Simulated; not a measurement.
All-electron atom: Md in [Rn] 5f13 7s1 7p1 (not the ground configuration).

All-electron calculation, scalar-relativistic Kohn-Sham, PBE, spin-polarised, spherical densities, finite nucleus; open shells are filled with parallel spins first (spin-orbit coupling, left out, can overturn this in heavy ions); Fermi nuclear charge, rms radius 5.89 fm (estimated from 0.836 A^(1/3) + 0.57 fm). Program: a radial shooting solver on a logarithmic mesh with Libxc functionals.

Energy parts (eV):
part                       energy
total                  -968951.40
kinetic                1190491.82
electron-nucleus      -2500053.57
Hartree                 355872.52
exchange-correlation    -15262.16

Orbitals (lengths in bohr, moments of r in powers of bohr):
orbital,occ.,eigenvalue (eV),<r^2>
1s up,1,-146211.4,0.0001988
1s down,1,-146211.4,0.0001988
2s up,1,-28371.21,0.002931
2s down,1,-28371.20,0.002931
2p up,3,-22698.79,0.002774
2p down,3,-22698.78,0.002774
3s up,1,-7369.903,0.01883
3s down,1,-7369.755,0.01883
3p up,3,-5827.909,0.02105
3p down,3,-5827.751,0.02105
3d up,5,-4678.003,0.01770
3d down,5,-4677.877,0.01770
4s up,1,-1974.733,0.08519
4s down,1,-1974.636,0.08519
4p up,3,-1473.018,0.1023
4p down,3,-1472.936,0.1023
4d up,5,-1034.788,0.1105
4d down,5,-1034.696,0.1105
4f up,7,-594.4745,0.1040
4f down,7,-594.3308,0.1040
5s up,1,-455.6039,0.3458
5s down,1,-455.1752,0.3456
5p up,3,-294.3130,0.4485
5p down,3,-293.7725,0.4482
5d up,5,-143.6664,0.6043
5d down,5,-143.0443,0.6040
6s up,1,-63.8243,1.690
6s down,1,-63.2507,1.692
6p up,3,-27.3654,2.841
6p down,3,-26.8515,2.831
5f up,7,-7.5468,1.478
5f down,6,-6.9105,1.473
7s up,1,-5.6055,15.30
7s down,0,-4.5676,14.28
7p up,1,-1.8817,36.05

The highest occupied level is 7p up at -1.882 eV. The configuration is held as typed, so some empty levels lie below it. The electron density at the nucleus is 1.496e+07 e/bohr^3 (large components only). Spin moment in Bohr magnetons: 3. The spin density at the nucleus is 293.7 e/bohr^3 (1s 0.8, 2s -0.5, 3s -5.5, 4s 5.3, 5s -17.1, 6s 11.0, 7s 299.8). The density falls to 0.001 e/bohr^3 at r = 5.19 bohr. Summed over all electrons, <r^2> = 104.1 bohr^2, which gives a Langevin (diamagnetic) susceptibility term of -82.4 x 10^-6 cm^3/mol.

The calculation behind this needed 0.41 s of wall time on one thread (processor not recorded).
